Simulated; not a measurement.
Reactions of AsH5OSi, SMILES `O[AsH][SiH3]`.

Program: an electronic-structure code. Geometries: PBE0-D4/def2-TZVP. ΔE: electronic, gas phase. CCSD(T)/CBS adds triple-zeta CCSD(T) − MP2 to the extrapolated MP2 energy (def2 sets, frozen cores). This one scheme is used for every species. For As outer-core shells are correlated without core-valence functions, which leaves a few kJ/mol of doubt a bond. Scalar relativity is left out up to krypton. One conformer a species, not always the lowest.

Question: Order these by ΔE at CCSD(T)/CBS, lowest first. (An estimate is asked.)
A. `O[AsH][SiH3]` + `C[SiH3]` → `C[SiH2][AsH]O` + SiH₄
B. `O[AsH][SiH3]` → `O[AsH2]` + `[SiH2]`
C. `O[AsH][SiH3]` + `BSC=C` → `O[AsH2]` + `BSC(=C)[SiH3]`
D. `O[AsH][SiH3]` + `C=NC=N` → `C=N/C=N/[SiH3]` + `O[AsH2]`

Answer: D (-14.7 kJ/mol), A (-5.5 kJ/mol), C (+21.1 kJ/mol), B (+258.9 kJ/mol).

Largest T1 diagnostic: 0.015, for `C=N/C=N/[SiH3]`.

Wall times of runs on species here: PBE0-D4/def2-TZVP vibrational analysis (7 runs), 0.9 s to 1.9 min each. They ran on 2 to 4 threads of various AMD EPYC and Arm Neoverse processors (where recorded). Some shared hosts; development build.
